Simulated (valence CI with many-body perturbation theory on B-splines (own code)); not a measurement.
## E1 line list for Bh94+

Calculated by relativistic CI+MBPT: three valence electrons over a frozen Dirac-Fock core [Ne], a basis of 11 s, 11 p, 10 d, 8 f, 5 g, 2 h functions for each j, with the one-electron correlation potential Σ1, the two-electron term Σ2, the three-electron term Σ3, Breit, model QED; selected CI, second order for the rest, scaled by the run's own slope (own B-spline code, finite nucleus).

The last digits are not significant, and no measured levels were compared; by estimate large intervals hold to a few tenths of a per cent, small ones and those within an open d or f shell to about a per cent.

Lines 101 to 150 of 571 in falling wavelength, among levels below 9680.6 eV, chosen from the strongest by gf and those to the six lowest levels. Wavelengths and rates use the calculated energies. Electric multipoles are in the length gauge, E1 and E2 with the static RPA response of the core. Weak lines are less certain than strong ones. Lines between different terms over intervals too small for the method are left out, as are lines whose strength nearly cancels. The highest levels of a list are the least certain.

Levels are named by their leading jj configuration (3d3/2^4 stands for four electrons in 3d with j = 3/2), which in mixed levels can hold well under half, so a name can repeat and another be missing. Letters in brackets count levels of one name in rising energy.

```csv
λ vac (Å),Upper,Lower,A (s⁻¹),S (a.u.)
15.50,(3d3/2 3d5/2^2) J=5/2 [b],(3p3/2 3d3/2 3d5/2) J=5/2 [c],7.52e+11,8.30e-03
15.50,(3s 3d3/2 3d5/2) J=7/2 [b],(3s 3p3/2 3d3/2) J=5/2 [b],2.50e+12,3.67e-02
15.50,(3p3/2 3d5/2^2) J=5/2 [b],(3p3/2^2 3d5/2) J=5/2 [a],2.15e+12,2.37e-02
15.48,(3p3/2 3d5/2^2) J=3/2 [a],(3p3/2^2 3d5/2) J=5/2 [a],2.18e+12,1.60e-02
15.48,(3d3/2 3d5/2^2) J=3/2 [b],(3p3/2 3d3/2 3d5/2) J=1/2 [b],1.30e+12,9.50e-03
15.48,(3p3/2 3d3/2 3d5/2) J=1/2 [b],(3p3/2^2 3d3/2) J=3/2 [b],2.47e+12,9.04e-03
15.48,(3p3/2 3d5/2^2) J=1/2,(3p3/2^2 3d5/2) J=1/2,4.19e+12,1.53e-02
15.48,(3d3/2 3d5/2^2) J=5/2 [b],(3p3/2 3d3/2 3d5/2) J=7/2 [c],7.38e+11,8.11e-03
15.46,(3d3/2^2 3d5/2) J=3/2,(3p3/2 3d3/2^2) J=3/2 [a],1.21e+12,8.82e-03
15.46,(3p3/2 3d5/2^2) J=3/2 [b],(3p3/2^2 3d5/2) J=5/2 [b],1.84e+12,1.34e-02
15.45,(3s 3d5/2^2) J=1/2,(3s 3p3/2 3d5/2) J=3/2 [b],2.82e+12,1.03e-02
15.44,(3s 3p3/2 3d5/2) J=5/2 [b],(3s 3p3/2^2) J=3/2,3.61e+12,3.93e-02
15.44,(3p1/2 3d3/2 3d5/2) J=1/2,(3p1/2 3p3/2 3d3/2) J=1/2 [a],1.85e+12,6.72e-03
15.44,(3p1/2 3d3/2 3d5/2) J=3/2 [a],(3p1/2 3p3/2 3d3/2) J=3/2 [a],1.23e+12,8.96e-03
15.44,(3s 3d3/2 3d5/2) J=5/2 [a],(3s 3p3/2 3d3/2) J=3/2 [a],1.93e+12,2.10e-02
15.44,(3p1/2 3p3/2 3d5/2) J=3/2 [b],(3p1/2 3p3/2^2) J=1/2,1.59e+12,1.16e-02
15.44,(3p1/2 3d3/2 3d5/2) J=7/2 [a],(3p1/2 3p3/2 3d3/2) J=5/2 [a],1.36e+12,1.98e-02
15.43,(3s 3d3/2 3d5/2) J=3/2 [b],(3s 3p3/2 3d3/2) J=3/2 [b],9.74e+11,7.07e-03
15.43,(3s 3p1/2 3d5/2) J=5/2 [b],(3s 3p1/2 3p3/2) J=3/2 [b],1.24e+12,1.35e-02
15.42,(3p3/2^2 3d5/2) J=5/2 [b],(3p3/2^3) J=3/2,4.27e+12,4.63e-02
15.41,(3p3/2 3d3/2 3d5/2) J=9/2 [b],(3p3/2^2 3d3/2) J=7/2,3.68e+12,6.65e-02
15.40,(3p3/2 3d3/2 3d5/2) J=3/2 [b],(3p3/2^2 3d3/2) J=1/2,2.09e+12,1.51e-02
15.39,(3s 3d5/2^2) J=5/2,(3s 3p3/2 3d5/2) J=3/2 [a],6.52e+11,7.04e-03
15.39,(3d3/2 3d5/2^2) J=3/2 [a],(3p3/2 3d3/2 3d5/2) J=3/2 [a],1.73e+12,1.25e-02
15.37,(3p1/2 3p3/2 3d5/2) J=5/2 [a],(3s 3p3/2 3d3/2) J=5/2 [a],1.11e+12,1.19e-02
15.37,(3d3/2 3d5/2^2) J=7/2 [a],(3p3/2 3d3/2 3d5/2) J=7/2 [a],1.25e+12,1.79e-02
15.37,(3s^2 3d5/2) J=5/2,(3s^2 3p3/2) J=3/2,2.32e+12,2.50e-02
15.35,(3s 3p1/2 3d5/2) J=3/2,(3s 3p1/2 3p3/2) J=3/2 [b],3.86e+11,2.76e-03
15.35,(3p3/2 3d5/2^2) J=3/2 [b],(3p3/2^2 3d5/2) J=3/2,4.08e+12,2.91e-02
15.35,(3d3/2 3d5/2^2) J=11/2,(3p3/2 3d3/2 3d5/2) J=11/2,1.01e+12,2.17e-02
15.34,(3d3/2 3d5/2^2) J=3/2 [b],(3p3/2 3d3/2 3d5/2) J=5/2 [d],2.52e+12,1.80e-02
15.34,(3p1/2 3d3/2 3d5/2) J=5/2 [a],(3p1/2 3p3/2 3d3/2) J=5/2 [a],7.71e+11,8.24e-03
15.34,(3s 3p1/2 3d5/2) J=7/2,(3s 3p1/2 3p3/2) J=5/2,1.95e+12,2.78e-02
15.32,(3s 3p3/2 3d5/2) J=7/2 [a],(3s 3p3/2^2) J=5/2,2.68e+12,3.80e-02
15.28,(3p1/2^2 3d5/2) J=5/2,(3p1/2^2 3p3/2) J=3/2,1.32e+12,1.39e-02
15.28,(3p3/2 3d3/2 3d5/2) J=5/2 [c],(3p3/2^2 3d3/2) J=3/2 [a],1.46e+12,1.54e-02
15.28,(3s 3p3/2 3d5/2) J=3/2 [b],(3s 3p3/2^2) J=1/2,1.81e+12,1.28e-02
15.28,(3p1/2 3p3/2 3d5/2) J=5/2 [b],(3p1/2 3p3/2^2) J=3/2,2.62e+12,2.77e-02
15.25,(3s 3p1/2 3d5/2) J=5/2 [a],(3s 3p1/2 3p3/2) J=3/2 [a],2.15e+12,2.26e-02
15.24,(3p1/2 3d3/2 3d5/2) J=5/2 [b],(3s 3d3/2^2) J=3/2,7.23e+11,7.58e-03
15.21,(3p1/2 3d3/2 3d5/2) J=7/2 [b],(3p1/2 3p3/2 3d3/2) J=5/2 [b],1.54e+12,2.14e-02
15.20,(3d3/2 3d5/2^2) J=7/2 [b],(3p3/2 3d3/2 3d5/2) J=7/2 [b],1.82e+12,2.52e-02
15.17,(3s 3d3/2 3d5/2) J=7/2 [a],(3s 3p3/2 3d3/2) J=5/2 [a],2.32e+12,3.20e-02
15.15,(3p1/2 3d3/2 3d5/2) J=3/2 [b],(3p1/2 3p3/2 3d3/2) J=1/2 [b],1.17e+12,8.06e-03
15.15,(3s 3d3/2 3d5/2) J=3/2 [a],(3s 3p3/2 3d3/2) J=1/2 [a],1.64e+12,1.13e-02
15.15,(3p1/2 3d5/2^2) J=1/2,(3p1/2 3p3/2 3d5/2) J=3/2 [b],2.58e+12,8.84e-03
15.15,(3p3/2 3d3/2 3d5/2) J=3/2 [b],(3p3/2^2 3d3/2) J=3/2 [a],1.25e+12,8.55e-03
15.14,(3p1/2 3d5/2^2) J=7/2,(3p1/2 3p3/2 3d5/2) J=7/2,8.85e+11,1.21e-02
15.10,(3p1/2 3d5/2^2) J=3/2,(3p1/2 3p3/2 3d5/2) J=3/2 [a],2.14e+12,1.45e-02
15.07,(3d3/2 3d5/2^2) J=9/2,(3p3/2 3d3/2 3d5/2) J=9/2 [a],1.04e+12,1.76e-02
```

Timing: the calculation behind this took 82 s (wall time) on one thread of Arm Neoverse V1. The host was shared, so the time is rough.
